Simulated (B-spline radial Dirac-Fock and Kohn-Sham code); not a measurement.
Auger decay of the N4 hole in Mt⁴⁺

System: meitnerium as Mt⁴⁺ in the configuration [Rn] 5f14 6d5 (predicted ground configuration).

These are calculated numbers from an atomic code on a B-spline grid; the model is one-electron (LDA, Dirac) transition rates at Dirac-Fock energies. Kinetic energies are configuration averages from the vacuum level; the two-hole energies are estimated from single-hole states.

| transition | kinetic energy (eV) | width (meV) | share (%) |
| --- | --- | --- | --- |
| N4-N6O3 | 91.97 | 946 | 14.9 |
| N4-N6O4 | 248.3 | 953 | 15.0 |
| N4-N6O5 | 274.1 | 975 | 15.3 |
| N4-N7O4 | 277.7 | 983 | 15.5 |
| N4-N6P1 | 400.0 | 218 | 3.4 |
| N4-N6P2 | 439.1 | 192 | 3.0 |
| N4-N6O7 | 464.9 | 148 | 2.3 |
| N4-N6P3 | 476.6 | 157 | 2.5 |
| N4-O4O5 | 920.4 | 187 | 2.9 |
| N4-O4O7 | 1109.7 | 182 | 2.9 |

Coster-Kronig rates are the weakest part of this model and often come out 1.5 to 2.5 times too large. The listed channels hold 78 % of the non-radiative rate. Summed by principal shells, of 6.36 eV in all: NNO 67.3 %, NOO 17.9 %, NNP 12.4 %, NOP 2.3 %.
